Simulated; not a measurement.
Bk3+, 94 electrons, occupied as [Rn] 5f8.

Method: scalar-relativistic Kohn-Sham, exchange-only LDA, spin-polarised, spherical densities, finite nucleus; open shells are filled with parallel spins first (spin-orbit coupling, left out, can overturn this in heavy ions); Fermi nuclear charge, rms radius 5.82 fm (estimated from 0.836 A^(1/3) + 0.57 fm); computed with a radial shooting solver on a logarithmic mesh with Libxc functionals.

Energy parts (eV):
total: -871333.26
kinetic: 1047766.15
electron-nucleus: -2225028.31
Hartree: 319354.39
exchange: -13425.49

Orbitals (lengths in bohr, moments of r in powers of bohr; r(max) is where P^2 peaks):
| orbital | occ. | eigenvalue (eV) | r(max) | <r^4> | <1/r> |
|---|---|---|---|---|---|
| 1s up | 1 | -131988.3 | 0.007367 | 1.474e-07 | 135.1 |
| 1s down | 1 | -131988.3 | 0.007367 | 1.474e-07 | 135.1 |
| 2s up | 1 | -25216.58 | 0.04447 | 0.00001964 | 31.90 |
| 2s down | 1 | -25216.54 | 0.04447 | 0.00001964 | 31.90 |
| 2p up | 3 | -20562.72 | 0.03858 | 0.00001888 | 25.85 |
| 2p down | 3 | -20562.68 | 0.03858 | 0.00001888 | 25.85 |
| 3s up | 1 | -6494.193 | 0.1263 | 0.0006908 | 11.70 |
| 3s down | 1 | -6493.429 | 0.1263 | 0.0006907 | 11.70 |
| 3p up | 3 | -5218.069 | 0.1304 | 0.0008580 | 10.02 |
| 3p down | 3 | -5217.273 | 0.1304 | 0.0008579 | 10.02 |
| 3d up | 5 | -4195.528 | 0.1068 | 0.0006671 | 9.235 |
| 3d down | 5 | -4194.883 | 0.1068 | 0.0006669 | 9.235 |
| 4s up | 1 | -1723.781 | 0.2804 | 0.01359 | 5.127 |
| 4s down | 1 | -1723.212 | 0.2804 | 0.01359 | 5.126 |
| 4p up | 3 | -1307.607 | 0.3023 | 0.01939 | 4.446 |
| 4p down | 3 | -1307.074 | 0.3023 | 0.01937 | 4.445 |
| 4d up | 5 | -918.9226 | 0.3048 | 0.02397 | 4.014 |
| 4d down | 5 | -918.3326 | 0.3048 | 0.02392 | 4.014 |
| 4f up | 7 | -518.1929 | 0.2616 | 0.02535 | 3.676 |
| 4f down | 7 | -517.3720 | 0.2617 | 0.02524 | 3.677 |
| 5s up | 1 | -413.6233 | 0.5743 | 0.2284 | 2.356 |
| 5s down | 1 | -410.9908 | 0.5735 | 0.2264 | 2.363 |
| 5p up | 3 | -281.3407 | 0.6411 | 0.3831 | 2.014 |
| 5p down | 3 | -278.0460 | 0.6398 | 0.3794 | 2.022 |
| 5d up | 5 | -150.5392 | 0.7181 | 0.7495 | 1.686 |
| 5d down | 5 | -146.6918 | 0.7160 | 0.7452 | 1.693 |
| 5f up | 7 | -31.9271 | 0.8923 | 5.142 | 1.146 |
| 5f down | 1 | -28.1144 | 0.8909 | 6.155 | 1.128 |
| 6s up | 1 | -82.4352 | 1.204 | 5.227 | 1.013 |
| 6s down | 1 | -78.8049 | 1.208 | 5.463 | 1.002 |
| 6p up | 3 | -50.4270 | 1.446 | 12.64 | 0.7998 |
| 6p down | 3 | -47.6997 | 1.461 | 13.71 | 0.7831 |
| 6d up | 0 | -22.8077 | 2.008 | 62.49 | 0.5335 |
| 6d down | 0 | -21.4673 | 2.070 | 72.79 | 0.5118 |
| 6f up | 0 | -8.5725 | 4.409 | 1309 | 0.2420 |
| 6f down | 0 | -8.3589 | 4.598 | 1489 | 0.2347 |
| 7s up | 0 | -23.0436 | 2.782 | 145.0 | 0.4185 |
| 7s down | 0 | -22.2738 | 2.836 | 157.7 | 0.4095 |
| 7p up | 0 | -16.1588 | 3.519 | 370.4 | 0.3315 |
| 7p down | 0 | -15.6611 | 3.604 | 407.2 | 0.3242 |

The highest occupied level is 5f down at -28.114 eV. For comparison, the ionisation energy in NIST's Atomic Spectra Database is 36.0 eV (semi-empirical). In exact Kohn-Sham theory the highest level is minus the ionisation energy, but local and semilocal functionals leave it too shallow, through self-interaction and a potential that decays too fast; potentials with the right tail come closer. The electron density at the nucleus is 1.05e+07 e/bohr^3 (large components only). The spin density at the nucleus is -25.79 e/bohr^3 (1s 0.03, 2s -4.35, 3s -19.29, 4s 13.53, 5s -81.11, 6s 65.40). Spin moment in Bohr magnetons: 6.

The calculation behind this took 0.48 s of wall time on one thread (processor not recorded).
